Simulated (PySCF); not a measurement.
An unknown gives this computed stick spectrum. Computed with PySCF 2.14.0, density-fitted response routines, TDDFT CAM-B3LYP/def2-SVPD, vertical, gas phase, core orbitals frozen in the response. Geometries: GFN2-xTB, one conformer each.

```json
{"state": "S1", "ν̃ (cm⁻¹)": "39730", "f": "0.0001", "main configurations (H = HOMO, L = LUMO)": "H→L (94%)"}
{"state": "S2", "ν̃ (cm⁻¹)": "46920", "f": "0.0012", "main configurations (H = HOMO, L = LUMO)": "H-2→L (85%)"}
{"state": "S3", "ν̃ (cm⁻¹)": "49210", "f": "0.104", "main configurations (H = HOMO, L = LUMO)": "H-1→L (69%), H→L+2 (10%)"}
{"state": "S4", "ν̃ (cm⁻¹)": "56560", "f": "0.0004", "main configurations (H = HOMO, L = LUMO)": "H-1→L+2 (44%), H-1→L+3 (29%), H-1→L+5 (12%)"}
{"state": "S5", "ν̃ (cm⁻¹)": "60780", "f": "0.045", "main configurations (H = HOMO, L = LUMO)": "H-3→L (64%), H-2→L+2 (9%)"}
{"state": "S6", "ν̃ (cm⁻¹)": "62320", "f": "0.0019", "main configurations (H = HOMO, L = LUMO)": "H-4→L (24%), H→L+1 (17%), H-4→L+4 (11%)"}
{"state": "S7", "ν̃ (cm⁻¹)": "63180", "f": "0.0033", "main configurations (H = HOMO, L = LUMO)": "H→L+1 (59%)"}
{"state": "S8", "ν̃ (cm⁻¹)": "64950", "f": "0.068", "main configurations (H = HOMO, L = LUMO)": "H-5→L (25%)"}
```

Question: Which structure fits?
A. `C=CN1N=CC=N1`
B. `FC([C@@H]1C([C@@H](F)O1)=C)F`
C. `O=C1CCCCN1`
D. `C(=C\OC(=C)C(F)F)/F`
E. `N#CCC#CC(O)=O`

Answer: E. Its S1, at 4.93 eV, is the lowest among the candidates; the nearest of the others has S1 at 5.45 eV. S1 is HOMO→LUMO (94%). Löwdin shares by element: HOMO carbon 46% or more, oxygen 41%; LUMO carbon 59% or more, oxygen 20% or more (atoms not listed hold the other 22%). At the same level the other candidates give, for their lowest levels:
- `C=C(O/C=C/F)C(F)F`: 5.89 eV (f 0.350); 6.85 eV (f 0.057); 6.87 eV (f 0.009); 6.96 eV (f 0.027); 7.27 eV (f 0.002); T1 3.84 eV; HOMO -8.39, LUMO 0.27 eV
- `C=Cn1nccn1`: 5.45 eV (f 0.431); 5.98 eV (f 0.000); 6.92 eV (f 0.004); 6.92 eV (f 0.036); 7.11 eV (f 0.066); T1 3.61 eV; HOMO -8.37, LUMO -0.12 eV
- `O=C1CCCCN1`: 5.62 eV (f 0.001); 6.67 eV (f 0.028); 7.00 eV (f 0.069); 7.20 eV (f 0.091); 7.87 eV (f 0.004); T1 5.18 eV; HOMO -8.57, LUMO 1.04 eV
- `C=C1[C@@H](F)O[C@@H]1C(F)F`: 7.01 eV (f 0.057); 7.29 eV (f 0.174); 7.68 eV (f 0.176); 7.99 eV (f 0.022); 8.15 eV (f 0.002); T1 4.32 eV; HOMO -9.85, LUMO 0.18 eV

Conformer computed: `[N:1]#[C:2][CH2:3][C:4]#[C:5][C:6](=[O:7])[OH:8]`: H–O8–C6–C5 -179°.
Triplets come from the Tamm–Dancoff approximation.

Time and hardware: 5 timed runs behind this (TDDFT CAM-B3LYP/def2-SVPD; inputs of 11 to 16 atoms) took 49 s to 1.9 min of wall time each (median 72 s), on one thread of Arm Neoverse N1 or Arm Neoverse V1 (where recorded). Some hosts were shared with other jobs.
